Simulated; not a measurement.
All-electron atom: Er I in [Xe] 4f12 6s2. Method: Dirac Kohn-Sham, LDA (Slater exchange, Perdew-Wang correlation), spin-unpolarised, spherical densities, point nucleus; open shells are shared between the two j in proportion to 2j + 1; computed with a radial shooting solver on a logarithmic mesh with Libxc functionals.

Radial electron density D(r) = 4 pi r^2 rho(r):

```
   r/bohr * D(r) (the largest magnitude, 121, reaches the edge; | marks zero)
 0.001873 |     *
 0.002198 |       *
 0.002559 |         *
 0.003003 |            *
 0.003496 |              *
  0.00407 |                  *
 0.004776 |                     *
  0.00556 |                         *
 0.006524 |                             *
 0.007595 |                                 *
 0.008842 |                                    *
  0.01038 |                                       *
  0.01208 |                                         *
  0.01418 |                                          *
   0.0165 |                                         *
  0.01921 |                                        *
  0.02255 |                                      *
  0.02625 |                                     *
   0.0308 |                                     *
  0.03586 |                                        *
  0.04174 |                                             *
  0.04899 |                                                  *
  0.05703 |                                                      *
  0.06692 |                                                      *
  0.07791 |                                                   *
   0.0907 |                                              *
   0.1064 |                                          *
   0.1239 |                                          *
   0.1442 |                                             *
   0.1693 |                                                 *
   0.1971 |                                               *
   0.2313 |                                      *
   0.2692 |                             *
   0.3134 |                      *
   0.3678 |                       *
   0.4282 |                         *
   0.5025 |                          *
    0.585 |                      *
    0.681 |                *
   0.7991 |           *
   0.9303 |        *
    1.092 |      *
    1.271 |    *
     1.48 |   *
    1.736 |  *
    2.021 | *
    2.372 |*
    2.762 |*
    3.215 *
    3.773 *
    4.392 *
    5.154 *
        6 *
    6.985 *
    8.197 *
    9.543 *
     11.2 *
    13.04 *
```

D(r) has 4 maxima, at r = 0.0141, 0.0628, 0.175, 0.475 bohr, and minima at 0.0273, 0.114, 0.337 bohr, inside which lie 2.02, 11.18, 29.57 electrons.

Run time: the calculation behind this took 0.26 s (wall time) on one thread of Arm Neoverse N1. The host was shared with other jobs, which can slow a run.
